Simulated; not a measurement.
Species: At XXII. Configuration: [Kr] 4d10 4f14 5s2 5p2. Method: Dirac Kohn-Sham, exchange-only PBE, spin-unpolarised, spherical densities, finite nucleus; open shells fill j = l - 1/2 first; Fermi nuclear charge, rms radius 5.5391 fm; computed with a radial shooting solver on a logarithmic mesh with Libxc functionals.

Normalised radial functions P(r) = r R(r) (large component), r in bohr:

r,4f5/2,4f7/2,5p3/2
0.001983,0.0000,0.0000,0.0086
0.002254,0.0000,0.0000,0.0108
0.002582,0.0000,0.0000,0.0138
0.002958,0.0000,0.0000,0.0175
0.003362,0.0000,0.0000,0.0220
0.003852,0.0000,0.0000,0.0279
0.004413,0.0000,0.0000,0.0352
0.005056,0.0000,0.0000,0.0443
0.005747,0.0000,0.0000,0.0548
0.006584,0.0001,0.0000,0.0684
0.007543,0.0001,0.0001,0.0849
0.008642,0.0002,0.0001,0.1047
0.009822,0.0003,0.0002,0.1266
0.01125,0.0004,0.0003,0.1537
0.01289,0.0007,0.0005,0.1847
0.01477,0.0011,0.0009,0.2194
0.01679,0.0017,0.0014,0.2546
0.01923,0.0027,0.0022,0.2936
0.02204,0.0042,0.0036,0.3318
0.02504,0.0065,0.0057,0.3644
0.02869,0.0103,0.0090,0.3910
0.03287,0.0160,0.0143,0.4042
0.03766,0.0248,0.0224,0.3976
0.0428,0.0370,0.0337,0.3673
0.04904,0.0559,0.0515,0.3043
0.05618,0.0835,0.0775,0.2061
0.06437,0.1227,0.1148,0.0737
0.07316,0.1735,0.1634,-0.0755
0.08382,0.2460,0.2333,-0.2457
0.09603,0.3415,0.3258,-0.4043
0.1091,0.4550,0.4364,-0.5158
0.125,0.6019,0.5802,-0.5631
0.1433,0.7736,0.7495,-0.5102
0.1641,0.9637,0.9380,-0.3452
0.1865,1.1488,1.1230,-0.0988
0.2137,1.3361,1.3118,0.2201
0.2448,1.4938,1.4730,0.5308
0.2805,1.6011,1.5856,0.7513
0.3188,1.6399,1.6306,0.8100
0.3653,1.6054,1.6034,0.6735
0.4185,1.4940,1.4990,0.3391
0.4794,1.3172,1.3280,-0.1326
0.5449,1.1091,1.1236,-0.6113
0.6243,0.8677,0.8838,-1.0464
0.7153,0.6309,0.6464,-1.3104
0.8129,0.4328,0.4460,-1.3583
0.9314,0.2638,0.2737,-1.2111
1.067,0.1437,0.1502,-0.9315
1.222,0.0687,0.0724,-0.6164
1.389,0.0299,0.0318,-0.3604
1.592,0.0104,0.0111,-0.1712
1.824,0.0029,0.0032,-0.0667
2.089,0.0007,0.0007,-0.0208
2.375,0.0001,0.0001,-0.0055
2.721,0.0000,0.0000,-0.0010

4f5/2: eigenvalue -672.89 eV, 0 radial nodes, <r> = 0.401 bohr, 90 % of the charge inside 0.625 bohr. 4f7/2: eigenvalue -666.01 eV, 0 radial nodes, <r> = 0.406 bohr, 90 % of the charge inside 0.632 bohr. 5p3/2 (empty): eigenvalue -533.99 eV, 3 radial nodes at r = 0.0687, 0.195, 0.463 bohr, <r> = 0.809 bohr, 90 % of the charge inside 1.14 bohr.

Timing: the run behind this took 0.15 s (wall time) on one thread (processor not recorded).
